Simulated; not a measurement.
Reactions of BBrClH3OSi (`[SiH3]OB(Cl)Br`).

Calculated with an electronic-structure code (gas phase, PBE0-D4/def2-TZVP geometries, no zero-point term in ΔE). CBS: MP2 limit from def2 TZ/QZ plus the TZ coupled-cluster correction, frozen cores. This one scheme is used for every species, atoms too. Functionals use def2-TZVPP. No spin–orbit coupling; open shells (•) take unrestricted orbitals. Spin–orbit coupling would lower the free atoms: a little for Cl. For Br outer-core shells are correlated without core-valence functions, so the limit isn't a true one: a few kJ/mol of doubt a bond, and 10 to 20 or more in all where bonds break to atoms. Scalar relativity is left out up to krypton. Each species was taken in one conformer, which may not be the lowest.

```csv
reaction,ωB97M-V (kcal/mol),CCSD(T)/CBS(def2) (kcal/mol)
`[SiH3]OB(Cl)Br` + HBr → `ClB(Br)Br` + `O[SiH3]`,17.6,16.3
`[SiH3]OB(Cl)Br` + H₂S → `SB(Cl)Br` + `O[SiH3]`,16.1,15.3
`[SiH3]OB(Cl)Br` + NH₃ → `NB(Br)O[SiH3]` + HCl,-8.7,-8.1
`[SiH3]OB(Cl)Br` → `[SiH3]O[B]Br`• + Cl•,123.5,121.6
`[SiH3]OB(Cl)Br` + `CC[SiH](Cl)O[SiH3]` → `CCB(Cl)Br` + `[SiH3]O[SiH](Cl)O[SiH3]`,-0.8,-1.8
```

Largest T1 diagnostic: 0.013, for `[SiH3]O[B]Br`•.

Wall times of runs on species here: PBE0-D4/def2-TZVP vibrational analysis (12 runs), 1.5 s to 5.3 min each. They ran on 2 to 4 threads of various AMD EPYC, Arm Neoverse and Intel Xeon processors (where recorded), plus one NVIDIA H100 GPU for one of the runs. Some shared hosts and GPUs; development build.
